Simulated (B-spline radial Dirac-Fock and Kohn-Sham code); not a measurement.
## Photoelectron lines of No²⁺ at 2030 eV

System: the No²⁺ ion in the configuration 1s2 2s2 2p6 3s2 3p6 3d10 4s2 4p6 4d10 4f14 5s2 5p6 5d10 5f14 6s2 6p6.

Input file task.json (cfg lists n, l and occupation; rrms is the nuclear radius in fm):

```json
{"items": [{
  "Z": 102,
  "q": 2,
  "cfg": [[1, 0, 2], [2, 0, 2], [2, 1, 6], [3, 0, 2], [3, 1, 6], [3, 2, 10], [4, 0, 2], [4, 1, 6], [4, 2, 10], [4, 3, 14], [5, 0, 2], [5, 1, 6], [5, 2, 10], [5, 3, 14], [6, 0, 2], [6, 1, 6]],
  "A": 259,
  "rrms": 5.8989,
  "do": ["binding", "quiet", "photo"],
  "hv": [29.3, 38.7, 52.9, 56.4, 88.8, 215.0, 286.0, 538.0, 685.0, 775.0, 792.0, 1130.0, 1150.0, 2030.0, 4810.0, 6900.0, 9640.0, 10100.0, 13000.0, 18100.0, 26000.0, 33700.0, 84400.0, 98500.0]
}]}
```

Command: `python xray_run.py task.json out`

Level of theory: independent-particle photoionisation in a Dirac-Hartree-Slater potential with a Latter tail, all multipoles, thresholds from Dirac-Fock ΔSCF; a B-spline atomic structure program. The asymmetry parameter β is from the dipole term alone. Kinetic energies are from the vacuum level.

The last column is dσ/dΩ = σ/(4π) · [1 + β P₂(cos θ)] at θ = 90° from the polarisation vector of linearly polarised light.

```tsv
subshell	electrons	binding (eV)	kinetic (eV)	σ (kb)	β	dσ/dΩ (kb/sr)
4p1/2	2	1914.9	115.1	13.1	-0.39	1.25
4p3/2	4	1493.4	536.6	86.0	0.62	4.73
4d3/2	4	1168.6	861.4	124	0.54	7.18
4d5/2	6	1094.6	935.4	188	0.95	7.88
4f5/2	6	665.5	1364.5	224	0.93	9.54
4f7/2	8	645.2	1384.8	?	?	?
5s	2	513.8	1516.2	7.51	1.31	0.206
5p1/2	2	425.6	1604.4	6.43	1.24	0.194
5p3/2	4	316.9	1713.1	26.0	1.22	0.811
5d3/2	4	187.0	1843.0	28.7	1.04	1.10
5d5/2	6	170.8	1859.2	41.5	1.32	1.12
5f5/2	6	26.14	2003.9	23.2	1.11	0.822
5f7/2	8	23.88	2006.1	28.3	1.11	0.999
6s	2	88.08	1941.9	1.63	1.38	0.0404
6p1/2	2	59.55	1970.4	1.22	1.37	0.0306
6p3/2	4	41.97	1988.0	3.79	1.29	0.107
```

Question: What are σ and β for 4f7/2?

Answer: σ = 283 kb, the largest of all subshells and 26 % of the total, and β = 0.95, which gives dσ/dΩ = 11.8 kb/sr.

Run: 7.2 s of CPU time on 1 thread of Neoverse-V1 (shared host), peak memory 0.50 GiB.

Values without a named source are computed, but for edge energies of neutral atoms, which are taken from tables.
